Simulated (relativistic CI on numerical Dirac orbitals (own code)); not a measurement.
# Radial parameters of Th38+

Calculated at this level of theory: Dirac-Coulomb-Breit CI, orbitals from a KLI potential per configuration, a model potential for QED, unscaled Slater integrals (own radial code, finite nucleus).

Slater integrals F^k, G^k are unscaled and averaged over j, outside the closed core [Ar] 3d10 4p6 4d10; ζ comes from projecting the Hamiltonian with its Breit term on Σ l·s of the shell.

- 4s2 4f6: F^2(4f,4f) = 325900, F^4(4f,4f) = 212960, F^6(4f,4f) = 155910, ζ(4f) = 27169 cm⁻¹; <r>(4f) = 0.3236, <r^2>(4f) = 0.1196 (bohr units).
- 4s2 4f5 5s: F^2(4f,4f) = 328410, F^4(4f,4f) = 214700, F^6(4f,4f) = 157220, ζ(4f) = 27649, G^3(4f,5s) = 43335 cm⁻¹; <r>(4f) = 0.3215, <r^2>(4f) = 0.118, <r>(5s) = 0.5807, <r^2>(5s) = 0.3764 (bohr units).
- 4s2 4f5 5p: F^2(4f,4f) = 328580, F^4(4f,4f) = 214830, F^6(4f,4f) = 157320, ζ(4f) = 27700, F^2(4f,5p) = 132500, G^2(4f,5p) = 38104, G^4(4f,5p) = 36830, ζ(5p) = 442610 cm⁻¹; <r>(4f) = 0.3214, <r^2>(4f) = 0.1179, <r>(5p) = 0.615, <r^2>(5p) = 0.4238 (bohr units).

Averages of the first 5 configurations, taken without configuration mixing, which lowers the lowest level and can move excited configurations by several eV; other configurations of the list can lie among them:

```
Configuration  Parity  States  Average energy above the lowest level (eV)
      4s2 4f6    even    3003                                        54.0
   4s2 4f5 5s     odd    4004                                       342.3
   4s2 4f5 5p    even   12012                                       466.3
       4s 4f7     odd    6864                                      1053.1
   4s2 4f5 6s     odd    4004                                       860.5
```

Cost: the run behind this took 2.4 s of wall time on one thread (processor not recorded).
